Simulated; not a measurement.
Consider the substitution at a C–C bond: `BC(C=O)[SiH2]Cl` + `C#CCO` → `C#CCOC=O` + `BC[SiH2]Cl`.

Program: an electronic-structure code. Geometries: PBE0-D4/def2-TZVP. ΔE: electronic, gas phase. CCSD(T)/CBS adds triple-zeta CCSD(T) − MP2 to the extrapolated MP2 energy (def2 sets, frozen cores). This one scheme is used for every species. DFT in def2-TZVPP. One conformer a species, not always the lowest.

**Question.** Is it downhill or uphill in electronic energy at CCSD(T)/CBS, and by how much? (Best estimate.)

**Answer.** The calculation gave: Downhill: ΔE = -0.51 eV.

**Question.** What do these levels give: PBE-D4, r2SCAN-D4, PBE0-D4, ωB97M-V, B2PLYP, r2SCAN, MP2/def2-TZVPP, SCS-MP2/def2-TZVPP, CCSD/def2-TZVPP, HF/def2-QZVPP, MP2/def2-QZVPP, SCS-MP2/def2-QZVPP? (An estimate is asked.)

**Answer.** The calculation gave: PBE-D4 -0.57, r2SCAN-D4 -0.61, PBE0-D4 -0.55, ωB97M-V -0.55, B2PLYP -0.60, r2SCAN -0.62, MP2/def2-TZVPP -0.52, SCS-MP2/def2-TZVPP -0.53, CCSD/def2-TZVPP -0.53, HF/def2-QZVPP -0.62, MP2/def2-QZVPP -0.51, SCS-MP2/def2-QZVPP -0.52 eV.

Largest T1 diagnostic among the species: 0.015.

In def2-TZVPP, CCSD(T) changes the Hartree–Fock value by +0.09 eV (the triples alone add −0.00 eV) and MP2 changes it by +0.10 eV. The D4 term adds +0.06 eV with B3LYP and +0.03 eV with PBE0; it sums over pairs of atoms, weighted by their polarisabilities, and B3LYP, whose exchange is more repulsive, gets the larger term.

B3LYP here is the variant with VWN-RPA as its local correlation; programs differ in this.

Wall-clock times of runs on species here (8 to 12 atoms): PBE-D4/def2-TZVPP single point (4 runs), 1.1 to 3.9 s each; PBE0-D4/def2-TZVP vibrational analysis (2 runs), 42 s to 2.9 min each. They ran on 2 to 4 threads of AMD EPYC 7R13 or Arm Neoverse V1. The hosts were shared, so the times are rough. The program was a development build.
